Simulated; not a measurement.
Values are calculated unless marked as measured or tabulated.
All-electron atom: Og I in [Rn] 5f14 6d10 7s2 7p6 (a chosen configuration; the ground configuration is not known).

Level of theory: non-relativistic Kohn-Sham, LDA (Slater exchange, Perdew-Wang correlation), spin-polarised, spherical densities, point nucleus; relativity is left out, which matters for an element this heavy (a radial shooting solver on a logarithmic mesh with Libxc functionals).

Energy parts (eV):
part                       energy
total                 -1260333.17
kinetic                1260071.33
electron-nucleus      -2982275.21
Hartree                 479225.32
exchange-correlation    -17354.61

Orbitals (lengths in bohr, moments of r in powers of bohr):
| orbital | occ. | eigenvalue (eV) | <1/r> |
|---|---|---|---|
| 1s | 2 | -168361.1 | 117.4 |
| 2s | 2 | -30744.12 | 28.12 |
| 2p | 6 | -29987.30 | 28.19 |
| 3s | 2 | -8455.792 | 11.32 |
| 3p | 6 | -8063.773 | 11.30 |
| 3d | 10 | -7328.200 | 11.28 |
| 4s | 2 | -2479.800 | 5.374 |
| 4p | 6 | -2283.340 | 5.315 |
| 4d | 10 | -1912.574 | 5.200 |
| 4f | 14 | -1388.384 | 5.037 |
| 5s | 2 | -657.6092 | 2.704 |
| 5p | 6 | -568.8841 | 2.628 |
| 5d | 10 | -405.9513 | 2.467 |
| 5f | 14 | -192.2520 | 2.180 |
| 6s | 2 | -132.5103 | 1.297 |
| 6p | 6 | -99.8590 | 1.214 |
| 6d | 10 | -45.3547 | 1.023 |
| 7s | 2 | -15.0760 | 0.5361 |
| 7p | 6 | -7.4538 | 0.4493 |

The highest occupied level is 7p at -7.454 eV. The density falls to 0.001 e/bohr^3 at r = 4.91 bohr. Summed over all electrons, <r^2> = 107.5 bohr^2, which gives a Langevin (diamagnetic) susceptibility term of -85.1 x 10^-6 cm^3/mol. Virial ratio -V/T = 2.00021.

Time and hardware: the run behind this took 0.34 s of wall time on one thread (processor not recorded).
